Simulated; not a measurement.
C2H7NSi, SMILES `C/C=N\[SiH3]`. The species carries charge 0 and has multiplicity 1.

```
atom   x (Å)   y (Å)   z (Å)
  C1   0.170   0.776  -1.379
  C2   0.888   0.752  -0.067
  N3   0.631   0.069   0.958
 Si4  -0.600  -1.093   1.310
  H5  -0.176   1.792  -1.589
  H6   0.865   0.513  -2.183
  H7  -0.680   0.094  -1.400
  H8   1.753   1.433  -0.022
  H9  -1.584  -1.389   0.223
 H10  -1.353  -0.588   2.485
 H11   0.086  -2.360   1.665
```

(1) List the harmonic frequencies (cm⁻¹, unscaled) at PBE0-D4/def2-TZVP. (Best estimate.)

(2) Is this a minimum?

(3) Give the ideal-gas thermochemistry at 298.15 K and 1 bar (rigid rotor, harmonic oscillator; point group Cs, symmetry number 1).

(4) And at 400, 500, 600, 800 and 1000 K?

## Answers

(1) The calculation gave: 92, 149, 186, 318, 503, 691, 716, 719, 820, 928, 934, 953, 966, 1100, 1130, 1380, 1421, 1464, 1465, 1791, 2170, 2236, 2236, 2998, 3044, 3104, 3157.

(2) Yes, all 27 modes are real.

(3) Zero-point energy 219.3 kJ/mol; H(298) − E = 237.8 kJ/mol; entropy 319.4 J/(mol·K), of which translation 162.4, rotation 105.6, vibration 51.3; G(298) − E = 142.6 kJ/mol. Modes under 100 cm⁻¹ are hindered rotations or soft bends, so the harmonic entropy is rough.

(4) 
```json
{"T (K)": "400", "H − E (kJ/mol)": "248.5", "S (J/mol/K)": "350.0", "G − E (kJ/mol)": "108.5"}
{"T (K)": "500", "H − E (kJ/mol)": "261.0", "S (J/mol/K)": "377.9", "G − E (kJ/mol)": "72.1"}
{"T (K)": "600", "H − E (kJ/mol)": "275.3", "S (J/mol/K)": "404.0", "G − E (kJ/mol)": "33.0"}
{"T (K)": "800", "H − E (kJ/mol)": "308.2", "S (J/mol/K)": "451.0", "G − E (kJ/mol)": "-52.6"}
{"T (K)": "1000", "H − E (kJ/mol)": "345.3", "S (J/mol/K)": "492.4", "G − E (kJ/mol)": "-147.1"}
```

Wall-clock times of runs on this molecule (11 atoms): PBE0-D4/def2-TZVP relaxation, 97 s; PBE0-D4/def2-TZVP vibrational analysis, 2.7 min. They ran on 2 threads of Intel Xeon at 2.8 GHz. The hosts were shared with other jobs. The program was a development build.
